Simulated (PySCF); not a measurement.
A compound of formula C26H20 has these computed shifts in ppm, with the number of atoms in brackets (GIAO KT3/pcSseg-1, gas phase, PySCF SCF with an in-house response code, fitting set def2-universal-JFIT, grid level 2, non-relativistic, on the GFN2-xTB geometry; 13C, 1H against isolated TMS).

1H: 8.50 (1), 8.44 (1), 8.35 (1), 8.19 (1), 8.17 (1), 8.11 (1), 8.09 (1), 8.06 (1), 7.99 (1), 7.95 (1), 7.53 (1), 1.49 (9)
13C: 143.5 (1), 134.9 (1), 130.3 (1), 129.5 (1), 126.9 (1), 124.9 (1), 124.1 (1), 122.8 (1), 122.6 (1), 122.5 (1), 121.1 (1), 121.0 (1), 120.7 (1), 119.9 (1), 119.7 (1), 118.2 (1), 116.1 (1), 115.1 (1), 114.6 (1), 113.9 (1), 112.6 (1), 111.2 (1), 38.5 (1), 32.2 (3)

Which structure gave them?

CC(C)(C)c1ccc2c(c1)-c1ccc3ccc4cccc5cc-2c1c3c45. Other isomers were not compared.

Cost: the KT3/pcSseg-1 NMR shielding run behind this (46 atoms in its input) took 42 s of wall time on 2 threads of Arm Neoverse V1, with a peak memory of 1.2 GiB. The host was shared with other jobs, which can slow a run.
